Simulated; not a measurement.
All-electron atom: the gallium ion Ga+ in [Ar] 3d10 4s2 (the NIST ground configuration).

All-electron calculation, Dirac Kohn-Sham, LDA (Slater exchange, Perdew-Zunger correlation), spin-unpolarised, spherical densities, finite nucleus; Fermi nuclear charge, rms radius 3.9973 fm. Program: a radial shooting solver on a logarithmic mesh with Libxc functionals.

Energy parts (eV):
| part | energy |
|---|---|
| total | -52816.540 |
| kinetic | 53844.880 |
| electron-nucleus | -127275.527 |
| Hartree | 22586.318 |
| exchange-correlation | -1972.211 |

Orbitals (lengths in bohr, moments of r in powers of bohr; <r^-3> diverges for s and p1/2; r(90%) holds 90 % of the orbital's charge):
1s1/2: occ. 2; eigenvalue (eV) -10216.10; r(90%) 0.0870; <r^2> 0.003187
2s1/2: occ. 2; eigenvalue (eV) -1267.924; r(90%) 0.338; <r^2> 0.05611
2p1/2: occ. 2; eigenvalue (eV) -1124.689; r(90%) 0.309; <r^2> 0.04365
2p3/2: occ. 4; eigenvalue (eV) -1097.093; r(90%) 0.314; <r^2> 0.04516; <r^-3> 859.3
3s1/2: occ. 2; eigenvalue (eV) -155.7533; r(90%) 0.979; <r^2> 0.4929
3p1/2: occ. 2; eigenvalue (eV) -109.4501; r(90%) 1.04; <r^2> 0.5343
3p3/2: occ. 4; eigenvalue (eV) -105.8109; r(90%) 1.06; <r^2> 0.5518; <r^-3> 114.1
3d3/2: occ. 4; eigenvalue (eV) -28.0270; r(90%) 1.39; <r^2> 0.8460; <r^-3> 11.97
3d5/2: occ. 6; eigenvalue (eV) -27.5629; r(90%) 1.40; <r^2> 0.8599; <r^-3> 11.64
4s1/2: occ. 2; eigenvalue (eV) -16.6571; r(90%) 3.31; <r^2> 5.578

The highest occupied level is 4s1/2 at -16.657 eV. Summed over all electrons, <r^2> = 24.35 bohr^2, which gives a Langevin (diamagnetic) susceptibility term of -19.3 x 10^-6 cm^3/mol. The electron density at the nucleus is 2.811e+04 e/bohr^3. For comparison, the ionisation energy in NIST's Atomic Spectra Database is 20.515 eV (measured). In exact Kohn-Sham theory the highest level is minus the ionisation energy, but local and semilocal functionals leave it too shallow, through self-interaction and a potential that decays too fast; potentials with the right tail come closer. The density falls to 0.001 e/bohr^3 at r = 3.73 bohr.

Run time: the run behind this took 0.13 s of wall time on one thread (processor not recorded).
